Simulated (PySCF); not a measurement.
Isomers of C3H8N2Si, mass 100.046 u with the commonest isotopes. Computed with wB97X-D/def2-SVPD in PySCF (dipole) on a GFN2-xTB geometry, gas phase. One conformer each, none proved a minimum here; rigid rotors.

**Question.** Order these by out-of-plane moment Σ m c² = (Ia + Ib − Ic)/2, largest first.
A. `[CH3:1][C@@H:2]([C:3]#[N:4])[SiH2:5][NH2:6]` with C1–C2–Si5–N6 62°, C2–Si5–N6–H 172° and -50°
B. `[CH:1]#[C:2][CH2:3][NH:4][SiH2:5][NH2:6]` with C2–C3–N4–Si5 82°, C3–N4–Si5–N6 180°, N4–Si5–N6–H -48° and 178°
C. `[CH3:1][NH:2][Si@@H:3]1[CH2:4][CH:5]=[N:6]1` with C1–N2–Si3–C4 -117°
D. `[CH2:1]=[CH:2]/[CH:3]=[N:4]/[SiH2:5][NH2:6]` with C1–C2–C3–N4 2°, C3–N4–Si5–N6 -125°, N4–Si5–N6–H -35° and -169°
E. `[CH2:1]=[C:2]1[CH2:3][NH:4][Si@H:5]1[NH2:6]` with N4–Si5–N6–H 43° and -101°
F. `[NH2:1][SiH:2]([NH2:3])[C:4]1=[CH:5][CH2:6]1` with H–N1–Si2–N3 -179° and 45°, N1–Si2–N3–H 51° and -173°, N1–Si2–C4–C5 -117°
G. `[CH2:1]=[CH:2]/[CH:3]=[N:4]\[SiH2:5][NH2:6]` with C1–C2–C3–N4 180°, C3–N4–Si5–N6 -128°, N4–Si5–N6–H 74° and -59°
H. `[H]/[N:1]=[CH:2]/[C@@H:3]1[CH2:4][SiH2:5][NH:6]1` with N1–C2–C3–C4 108°, C2–C3–C4–Si5 -112°, C3–C4–Si5–N6 -8°, C4–Si5–N6–C3 8°, C2–C3–N6–Si5 108°

**Answer.** F (34.18 u·Å²), H (30.46 u·Å²), B (23.08 u·Å²), C (20.20 u·Å²), G (19.37 u·Å²), E (17.03 u·Å²), D (14.61 u·Å²), A (12.35 u·Å²).

**Question.** Order these by dipole moment, largest first.
A. `[CH:1]#[C:2][CH2:3][NH:4][SiH2:5][NH2:6]` with C2–C3–N4–Si5 82°, C3–N4–Si5–N6 180°, N4–Si5–N6–H -48° and 178°
B. `[H]/[N:1]=[CH:2]/[C@@H:3]1[CH2:4][SiH2:5][NH:6]1` with N1–C2–C3–C4 108°, C2–C3–C4–Si5 -112°, C3–C4–Si5–N6 -8°, C4–Si5–N6–C3 8°, C2–C3–N6–Si5 108°
C. `[CH3:1][C@@H:2]([C:3]#[N:4])[SiH2:5][NH2:6]` with C1–C2–Si5–N6 62°, C2–Si5–N6–H 172° and -50°
D. `[CH2:1]=[C:2]1[CH2:3][NH:4][Si@H:5]1[NH2:6]` with N4–Si5–N6–H 43° and -101°
E. `[CH2:1]=[CH:2]/[CH:3]=[N:4]\[SiH2:5][NH2:6]` with C1–C2–C3–N4 180°, C3–N4–Si5–N6 -128°, N4–Si5–N6–H 74° and -59°
F. `[NH2:1][SiH:2]([NH2:3])[C:4]1=[CH:5][CH2:6]1` with H–N1–Si2–N3 -179° and 45°, N1–Si2–N3–H 51° and -173°, N1–Si2–C4–C5 -117°
G. `[CH2:1]=[CH:2]/[CH:3]=[N:4]/[SiH2:5][NH2:6]` with C1–C2–C3–N4 2°, C3–N4–Si5–N6 -125°, N4–Si5–N6–H -35° and -169°
H. `[CH3:1][NH:2][Si@@H:3]1[CH2:4][CH:5]=[N:6]1` with C1–N2–Si3–C4 -117°

**Answer.** C (5.16 D), E (2.51 D), H (2.29 D), B (1.74 D), D (1.27 D), A (0.88 D), G (0.75 D), F (0.14 D).

**Question.** Order these by rotational constant B, largest first.
A. `[CH2:1]=[CH:2]/[CH:3]=[N:4]/[SiH2:5][NH2:6]` with C1–C2–C3–N4 2°, C3–N4–Si5–N6 -125°, N4–Si5–N6–H -35° and -169°
B. `[CH2:1]=[CH:2]/[CH:3]=[N:4]\[SiH2:5][NH2:6]` with C1–C2–C3–N4 180°, C3–N4–Si5–N6 -128°, N4–Si5–N6–H 74° and -59°
C. `[H]/[N:1]=[CH:2]/[C@@H:3]1[CH2:4][SiH2:5][NH:6]1` with N1–C2–C3–C4 108°, C2–C3–C4–Si5 -112°, C3–C4–Si5–N6 -8°, C4–Si5–N6–C3 8°, C2–C3–N6–Si5 108°
D. `[CH2:1]=[C:2]1[CH2:3][NH:4][Si@H:5]1[NH2:6]` with N4–Si5–N6–H 43° and -101°
E. `[CH3:1][C@@H:2]([C:3]#[N:4])[SiH2:5][NH2:6]` with C1–C2–Si5–N6 62°, C2–Si5–N6–H 172° and -50°
F. `[CH:1]#[C:2][CH2:3][NH:4][SiH2:5][NH2:6]` with C2–C3–N4–Si5 82°, C3–N4–Si5–N6 180°, N4–Si5–N6–H -48° and 178°

**Answer.** D (2588 MHz), C (2179 MHz), E (1799 MHz), F (1349 MHz), A (1307 MHz), B (1200 MHz).

```csv
SMILES,point group,Ia (u·Å²),Ib (u·Å²),Ic (u·Å²),κ,μa (D),μb (D),μc (D)
C=C1CN[Si@H]1N,C1,115.33,195.31,276.57,-0.40,0.76,0.90,0.48
C=C/C=N/[SiH2]N,C1,64.51,386.71,421.99,-0.97,0.74,0.13,0.04
C[C@@H](C#N)[SiH2]N,C1,97.72,280.88,353.91,-0.80,4.59,2.36,0.01
[H]/N=C/[C@@H]1C[SiH2]N1,C1,87.75,231.97,258.80,-0.88,0.99,1.37,0.42
N[SiH](N)C1=CC1,C1,101.23,280.77,313.64,-0.89,0.01,0.03,0.13
CN[Si@@H]1CC=N1,C1,63.65,282.83,306.09,-0.96,1.53,1.68,0.28
C#CCN[SiH2]N,C1,69.58,374.69,398.11,-0.97,0.69,0.48,0.29
C=C/C=N\[SiH2]N,C1,52.84,421.15,435.25,-0.99,2.26,0.09,1.09
```

Time and hardware: 8 timed runs behind this (TDDFT wB97X-D/def2-SVPD; inputs of 14 atoms) took 31 to 62 s of wall time each (median 53 s), on one thread of Arm Neoverse N1 or Arm Neoverse V2. The hosts were shared with other jobs.
